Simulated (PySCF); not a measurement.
Atoms are numbered as in `[NH2:1][CH2:2][c:3]1[cH:4][cH:5][cH:6][cH:7][cH:8]1`. Each H is labelled by its parent atom.

Level of theory: σ from GIAO-PBE0/pcSseg-1, J couplings at B3LYP/pcJ-1 (spin–dipole term only in couplings to heteroatoms), coordinates at the PBE0-D3(BJ)/def2-SVP level, in PySCF (one conformer, non-relativistic Hamiltonian, isolated molecule, averaged over atoms made equivalent by symmetry, fast rotation or ring inversion).

Question: Predict the 2D correlation tables (HSQC, COSY, HMBC).

Answer: 

HSQC (one-bond C–H):
| δH | δC | ¹J(C,H) (Hz) |
| --- | --- | --- |
| 7.47 (H(C5)/H(C7)) | 134.8 (C5/C7) | 166 |
| 7.36 (H(C6)) | 132.3 (C6) | 167 |
| 7.29 (H(C4)/H(C8)) | 133.1 (C4/C8) | 163 |
| 3.56 (H(C2)) | 52.3 (C2) | 140 |

COSY cross peaks (|J| ≥ 2 Hz):
| δH | δH | abs. J (Hz) | bonds |
| --- | --- | --- | --- |
| 7.47 (H(C5)/H(C7)) | 7.36 (H(C6)) | 8.3 | 3 |
| 7.47 (H(C5)/H(C7)) | 7.29 (H(C4)/H(C8)) | 8.4 | 3 |

HMBC (two and three bonds, |J| ≥ 2.5 Hz):
| δH | δC [abs. J in Hz] |
| --- | --- |
| 7.47 (H(C5)/H(C7)) | 152.5 (C3) [7.4], 134.8 (C5/C7) [8.2] |
| 7.36 (H(C6)) | 133.1 (C4/C8) [8.3] |
| 7.29 (H(C4)/H(C8)) | 133.1 (C4/C8) [6.9], 132.3 (C6) [7.9], 52.3 (C2) [4.8] |
| 3.56 (H(C2)) | 133.1 (C4/C8) [6.0] |

References, each an isolated molecule treated in the same way: ¹H (31.27 ppm), ¹³C (184.41 ppm) against TMS.

Short H···H contacts in this conformer between protons four or more bonds apart (candidates for NOE cross peaks, intensity ∝ r⁻⁶): H(C2)···H(C8) 2.47 Å.

The OH or NH signal is concentration- and solvent-dependent in practice; the value given is the gas-phase one. Unscaled 3J(H,H) at this level run about 10 % above measured values. Shifts are as computed. Against solution values, carbons near 30 ppm lie about +2 ppm off and those near 130 ppm about +5 ppm. Of 1211 compounds with measured shifts, 218 miss one by over three times the rms of a fit or turn the order of signals round; such compounds aren't used in these exercises.

Wall time of the runs with 17 atoms in the input: PBE0/pcSseg-1 NMR shielding, 18 s; B3LYP/pcJ-1 indirect spin-spin coupling, 62 s. They ran on one thread (processor not recorded). This isn't a like-for-like benchmark.
